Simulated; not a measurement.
`C=C(S)[CH2][GaH2]` + H₂O → `O[CH2][GaH2]` + `C=CS`  (formal hydrolysis of a C–C bond)

Gas-phase electronic energies from the program, PBE0-D4/def2-TZVP geometries. CCSD(T)/CBS adds triple-zeta CCSD(T) − MP2 to the extrapolated MP2 energy (def2 sets, frozen cores). This one scheme is used for every species. DFT in def2-TZVPP. B3LYP here is the variant with VWN-RPA as its local correlation; programs differ in this. For Ga outer-core shells are correlated without core-valence functions, which leaves a few kJ/mol of doubt a bond. Scalar relativity is left out up to krypton. Each species was taken in one conformer, which may not be the lowest. Close contacts that the SMILES don't draw, and that count in the energies: Ga···S 2.69 Å in `C=C(S)[CH2][GaH2]`.

Is it downhill or uphill in electronic energy at CCSD(T)/CBS, and by how much? (An estimate is asked.)

The calculation gave: Uphill: ΔE = +1.18 eV.

What do these levels give: PBE0-D4, r2SCAN, B3LYP, SCS-MP2/def2-TZVPP, HF/def2-QZVPP, MP2/def2-QZVPP? (An estimate is asked.)

Computed: PBE0-D4 1.14, r2SCAN 1.11, B3LYP 0.84, SCS-MP2/def2-TZVPP 1.12, HF/def2-QZVPP 0.69, MP2/def2-QZVPP 1.30 eV.

Largest T1 diagnostic among the species: 0.013.

In def2-TZVPP, CCSD(T) changes the Hartree–Fock value by +0.43 eV (the triples alone add +0.08 eV) and MP2 changes it by +0.58 eV. The D4 term adds +0.18 eV with B3LYP and +0.10 eV with PBE0; it sums over pairs of atoms, weighted by their polarisabilities, and B3LYP, whose exchange is more repulsive, gets the larger term.

Wall-clock times of runs on species here (3 to 12 atoms): PBE0-D4/def2-TZVPP single point (4 runs), 0.2 to 8.5 s each; CCSD(T)/def2-TZVPP single point (4 runs), 0.3 s to 10 min each; PBE0-D4/def2-TZVP vibrational analysis (3 runs), 0.8 to 64 s each; CCSD(T)/def2-QZVPP single point (2 runs), 1.4 s to 5.6 min each. They ran on 2 to 4 threads of Arm Neoverse N1 or Intel Xeon Platinum 8488C (where recorded). Some hosts were shared, so the times are rough. The program was a development build.
